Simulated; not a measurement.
An input meant for C12H16Hf6O32 (started as a model of: Hf6O4(OH)4(O2CH)12) (charge 0, singlet).

```yaml
crystal:
  periodic: [false, false, false]
  atoms:
    - {symbol: D, position_ang: [2.503497, 0.001543, 0.001470]}
    - {symbol: Hf, position_ang: [-2.503537, -0.001544, -0.001516]}
    - {symbol: Hf, position_ang: [-0.001543, 2.503508, 0.000253]}
    - {symbol: Hf, position_ang: [0.001530, -2.503526, -0.000247]}
    - {symbol: Hf, position_ang: [-0.001532, -0.000255, 2.503520]}
    - {symbol: Hf, position_ang: [0.001454, 0.000236, -2.503552]}
    - {symbol: O, position_ang: [1.404463, 1.406963, 1.407168]}
    - {symbol: O, position_ang: [1.040167, 1.040962, -1.039521]}
    - {symbol: O, position_ang: [1.040242, -1.039686, 1.040757]}
    - {symbol: O, position_ang: [1.407856, -1.405226, -1.405530]}
    - {symbol: O, position_ang: [-1.041567, 1.039486, 1.039729]}
    - {symbol: O, position_ang: [-1.406257, 1.405496, -1.406898]}
    - {symbol: O, position_ang: [-1.406167, -1.407253, 1.405222]}
    - {symbol: O, position_ang: [-1.039023, -1.040790, -1.040973]}
    - {symbol: O, position_ang: [3.553297, 1.960866, -0.058657]}
    - {symbol: O, position_ang: [1.956701, 3.555616, -0.059577]}
    - {symbol: C, position_ang: [3.148786, 3.152452, -0.122767]}
    - {symbol: O, position_ang: [3.555668, -1.956470, 0.062814]}
    - {symbol: O, position_ang: [1.961028, -3.553165, 0.061742]}
    - {symbol: C, position_ang: [3.152541, -3.148557, 0.126379]}
    - {symbol: O, position_ang: [3.553190, -0.059003, 1.960970]}
    - {symbol: O, position_ang: [1.956560, -0.059927, 3.555683]}
    - {symbol: C, position_ang: [3.148660, -0.123182, 3.152534]}
    - {symbol: O, position_ang: [3.555473, 0.063406, -1.956783]}
    - {symbol: O, position_ang: [1.960709, 0.062367, -3.553364]}
    - {symbol: C, position_ang: [3.152261, 0.127069, -3.148821]}
    - {symbol: O, position_ang: [-3.555775, 1.956500, 0.059059]}
    - {symbol: O, position_ang: [-1.961075, 3.553137, 0.060364]}
    - {symbol: C, position_ang: [-3.152664, 3.148541, 0.123635]}
    - {symbol: O, position_ang: [-3.553227, -1.960911, -0.063366]}
    - {symbol: O, position_ang: [-1.956622, -3.555648, -0.062453]}
    - {symbol: C, position_ang: [-3.148622, -3.152484, -0.127179]}
    - {symbol: O, position_ang: [-3.555671, 0.058524, 1.956667]}
    - {symbol: O, position_ang: [-1.960963, 0.059229, 3.553305]}
    - {symbol: C, position_ang: [-3.152571, 0.122539, 3.148732]}
    - {symbol: O, position_ang: [-3.553215, -0.062921, -1.961042]}
    - {symbol: O, position_ang: [-1.956554, -0.061663, -3.555731]}
    - {symbol: C, position_ang: [-3.148587, -0.126368, -3.152615]}
    - {symbol: O, position_ang: [-0.064253, 3.554287, 1.959066]}
    - {symbol: O, position_ang: [-0.064521, 1.958401, 3.554518]}
    - {symbol: C, position_ang: [-0.128779, 3.150238, 3.150785]}
    - {symbol: O, position_ang: [0.059857, 3.554735, -1.958273]}
    - {symbol: O, position_ang: [0.062017, 1.959261, -3.554145]}
    - {symbol: C, position_ang: [0.124937, 3.151057, -3.150096]}
    - {symbol: O, position_ang: [0.062176, -3.554627, 1.958414]}
    - {symbol: O, position_ang: [0.060282, -1.959137, 3.554254]}
    - {symbol: C, position_ang: [0.125474, -3.150840, 3.150290]}
    - {symbol: O, position_ang: [-0.057713, -3.554364, -1.959051]}
    - {symbol: O, position_ang: [-0.057896, -1.958571, -3.554595]}
    - {symbol: C, position_ang: [-0.121337, -3.150448, -3.150868]}
    - {symbol: H, position_ang: [1.961639, 1.965117, 1.965424]}
    - {symbol: H, position_ang: [1.966380, -1.962697, -1.963118]}
    - {symbol: H, position_ang: [-1.964118, 1.963113, -1.965005]}
    - {symbol: H, position_ang: [-1.963933, -1.965570, 1.962717]}
    - {symbol: H, position_ang: [3.930406, 3.934861, -0.236639]}
    - {symbol: H, position_ang: [3.934983, -3.930012, 0.241150]}
    - {symbol: H, position_ang: [3.930207, -0.237195, 3.934998]}
    - {symbol: H, position_ang: [3.934591, 0.242035, -3.930359]}
    - {symbol: H, position_ang: [-3.935168, 3.929990, 0.238065]}
    - {symbol: H, position_ang: [-3.930066, -3.934888, -0.242290]}
    - {symbol: H, position_ang: [-3.935079, 0.236461, 3.930248]}
    - {symbol: H, position_ang: [-3.929981, -0.241093, -3.935124]}
    - {symbol: H, position_ang: [-0.244119, 3.932042, 3.932798]}
    - {symbol: H, position_ang: [0.239509, 3.933212, -3.931872]}
    - {symbol: H, position_ang: [0.240562, -3.932792, 3.932196]}
    - {symbol: H, position_ang: [-0.234991, -3.932452, -3.932927]}
basis:
  gaussian: {orbitals: def2-SVPD, fitting: {mean_field: def2-universal-jkfit}}
hamiltonian: {xc: {name: B2GP-PLYP}}
scf: {lower_state_search: full}
output: {forces: true}
```

```sh
$ dft run in.yaml --threads 11 --pin off --events-out ev --progress --plain --max-ram 174080MiB --backend cuda --devices 0, --max-vram 75GiB
```

Predict how the program answers.

The input was rejected before any iteration. An element symbol is wrong.
```
Error: YAML parse error: error: line 4 column 16: `D` is not an element symbol (H … Og, case-exact)
 --> <input>:4:16
2 |   periodic: [false, false, false]
3 |   atoms:
4 |     - {symbol: D, position_ang: [2.503497, 0.001543, 0.001470]}
5 |     - {symbol: Hf, position_ang: [-2.503537, -0.001544, -0.001516]}
6 |     - {symbol: Hf, position_ang: [-0.001543, 2.503508, 0.000253]}
```

Time and hardware: the run behind this (66 atoms in its input) lasted 0.05 s of wall time on one NVIDIA H100 GPU, with 11 threads of AMD EPYC 7R13. The host was shared, so the time is rough. The program was a development build.
